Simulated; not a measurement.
Q: All-electron atom: No III in [Rn] 5f13 7s1 (not the ground configuration). All-electron calculation, scalar-relativistic Kohn-Sham, exchange-only r2SCAN, spin-polarised, spherical densities, finite nucleus; open shells are filled with parallel spins first (spin-orbit coupling, left out, can overturn this in heavy ions); meta-GGA in the generalised Kohn-Sham scheme; Fermi nuclear charge, rms radius 5.9 fm (estimated from 0.836 A^(1/3) + 0.57 fm). Program: a radial shooting solver on a logarithmic mesh with Libxc functionals. Some entries of the table are withheld. Estimate them.

| orbital | occ. | eigenvalue (Ry) | <1/r> (bohr^-1) | r(max) (bohr) |
|---|---|---|---|---|
| 1s up | 1 | -11033.51 | 149.8 | 0.006631 |
| 1s down | 1 | -11033.51 | 149.8 | 0.006631 |
| 2s up | 1 | -2153.955 | 35.42 | 0.04083 |
| 2s down | 1 | -2153.954 | 35.42 | 0.04083 |
| 2p up | 3 | -1714.691 | 27.63 | 0.03612 |
| 2p down | 3 | -1714.691 | 27.63 | 0.03612 |
| 3s up | 1 | -563.4086 | 12.90 | 0.1165 |
| 3s down | 1 | -563.3911 | 12.90 | 0.1165 |
| 3p up | 3 | -443.9223 | 10.76 | 0.1220 |
| 3p down | 3 | -443.9033 | 10.76 | 0.1220 |
| 3d up | 5 | -356.2278 | 9.830 | 0.1005 |
| 3d down | 5 | -356.2131 | 9.830 | 0.1005 |
| 4s up | 1 | -153.4432 | 5.651 | 0.2584 |
| 4s down | 1 | -153.4341 | 5.650 | 0.2584 |
| 4p up | 3 | -114.4822 | 4.822 | 0.2812 |
| 4p down | 3 | -114.4762 | 4.822 | 0.2812 |
| 4d up | 5 | -80.87273 | 4.341 | 0.2838 |
| 4d down | 5 | -80.86504 | 4.341 | 0.2838 |
| 4f up | 7 | -47.37822 | 3.995 | 0.2425 |
| 4f down | 7 | -47.36276 | 3.995 | 0.2425 |
| 5s up | 1 | -36.74701 | 2.608 | 0.5252 |
| 5s down | 1 | -36.69870 | 2.610 | 0.5251 |
| 5p up | 3 | -24.28073 | 2.208 | 0.5892 |
| 5p down | 3 | -24.21555 | 2.210 | 0.5889 |
| 5d up | 5 | -12.62572 | 1.864 | 0.6543 |
| 5d down | 5 | -12.54964 | 1.865 | 0.6538 |
| 6s up | 1 | -6.28335 | 1.114 | 1.096 |
| 6s down | 1 | -6.22831 | 1.110 | 1.097 |
| 6p up | 3 | -3.34722 | 0.8525 | 1.334 |
| 6p down | 3 | -3.30402 | 0.8542 | 1.336 |
| 5f up | 7 | (1) | 1.319 | 0.7786 |
| 5f down | 6 | (2) | 1.318 | 0.7785 |
| 7s up | 1 | -1.31243 | 0.4027 | 2.781 |
| 7s down | 0 | -1.12222 | 0.4084 | 2.739 |
| 6d up | 0 | -1.08189 | 0.5119 | 1.972 |
| 6d down | 0 | -0.97880 | 0.5284 | 1.902 |
| 7p up | 0 | -0.80744 | 0.3277 | 3.485 |

A: 
(1) 5f up eigenvalue (Ry): -1.97094
(2) 5f down eigenvalue (Ry): -1.89664

Cost: the calculation behind this took 0.45 s of wall time on one thread (processor not recorded).
